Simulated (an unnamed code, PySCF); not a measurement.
H2AlFS2 (SMILES [F][Al]([SH])[SH]), singlet, geometry from GFN2-xTB (such geometries of metal compounds can be far from the true shape), with bond 6-5 at 2.4 times its length. Base run: PySCF with CASSCF(4,4)/STO-3G.

Here is a job for PySCF.
```python
from pyscf import gto, scf, mcscf
import numpy

mol = gto.Mole()
mol.atom = '''
    Al    0.158320   -0.344807    0.062146
    F     0.943104   -1.708515    0.556843
    S     0.349079    1.394362    1.386274
    H     1.121440    0.704358    2.215857
    S    -0.995692   -0.260433   -1.790097
    H    -1.778194    2.793138   -1.271884
'''
mol.basis = 'sto-3g'
mol.charge = 0
mol.spin = 0
mol.verbose = 4
mol.build()

mf = scf.RHF(mol)
mf.kernel()
mc = mcscf.CASSCF(mf, 4, 4)
mc.fix_spin_(ss=0.0)
mc.kernel()
occ = numpy.linalg.eigvalsh(mc.fcisolver.make_rdm1(mc.ci, mc.ncas, mc.nelecas))[::-1]
ss = mc.fcisolver.spin_square(mc.ci, mc.ncas, mc.nelecas)[0]
print('natural occupations', occ.round(4), ' <S^2>', round(ss, 4))
```

Programs used: unnamed code, PySCF; a row that names a program was run with it.

Each row names what was changed in the base input (with any setting that the change needs).

| change | ΔE vs base (mEh) | natural occupations | <S^2> of the state |
|---|---|---|---|
| base | 0.000 | 1.97 1.13 0.87 0.03 | 0.00 |
| start = MP2 natural orbitals | 0.000 | 1.97 1.13 0.87 0.03 | 0.00 |
| active space = 6 electrons, 7 orbitals | -19.530 | 1.98 1.97 1.13 0.87 0.03 0.02 0.00 | 0.00 |
| active space = 2 electrons, 4 orbitals | … | … | 0.00 |
| fix_spin_ = off | 0.000 | 1.97 1.13 0.87 0.03 | 0.00 |
| active space = 6 electrons, 6 orbitals | … | … | 0.00 |
| correction = SC-NEVPT2 | -69.915 | 1.97 1.13 0.87 0.03 | 0.00 |
| code = unnamed | -6.378 | - | - |
| orbitals = fixed (CASCI) | 15.520 | 2.00 1.14 0.86 0.00 | 0.00 |
| active space = 10 electrons, 8 orbitals | -17.183 | 2.00 2.00 1.99 1.97 1.13 0.87 0.03 0.02 | 0.00 |
| orbitals = fixed (CASCI); correction = SC-NEVPT2 | … | 2.00 1.14 0.86 0.00 | 0.00 |

Q: Fill in the missing entries.

A: 
- active space = 2 electrons, 4 orbitals, ΔE vs base (mEh): 12.229
- active space = 2 electrons, 4 orbitals, natural occupations: 1.13 0.87 0.00 0.00
- active space = 6 electrons, 6 orbitals, ΔE vs base (mEh): -13.506
- active space = 6 electrons, 6 orbitals, natural occupations: 1.99 1.97 1.13 0.87 0.03 0.01
- orbitals = fixed (CASCI); correction = SC-NEVPT2, ΔE vs base (mEh): -67.705

Active orbitals are taken around the Fermi level unless the row says otherwise; CASSCF can end in different local minima, and two programs can end on different orbitals. State-averaged rows give the lowest state.
